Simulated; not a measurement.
Values are calculated unless marked as measured or tabulated.
Pd I, 46 electrons, occupied as [Kr] 4d10 (the NIST ground configuration). Code: a radial shooting solver on a logarithmic mesh with Libxc functionals. Model: scalar-relativistic Kohn-Sham, SCAN, spin-polarised, spherical densities, finite nucleus; meta-GGA in the generalised Kohn-Sham scheme; Fermi nuclear charge, rms radius 4.5318 fm.

X-ray form factor f0, the Fourier transform of the density (f0(0) = 46):

| sin(theta)/lambda (1/angstrom) | f0 (electrons) |
|---|---|
| 0.05 | 45.208 |
| 0.1 | 43.111 |
| 0.15 | 40.287 |
| 0.2 | 37.238 |
| 0.25 | 34.269 |
| 0.3 | 31.539 |
| 0.4 | 27.007 |
| 0.5 | 23.655 |
| 0.6 | 21.193 |
| 0.8 | 17.698 |
| 1 | 14.883 |
| 1.25 | 11.757 |
| 1.5 | 9.273 |
| 2 | 6.440 |

Time and hardware: the calculation behind this took 0.31 s (wall time) on one thread (processor not recorded).
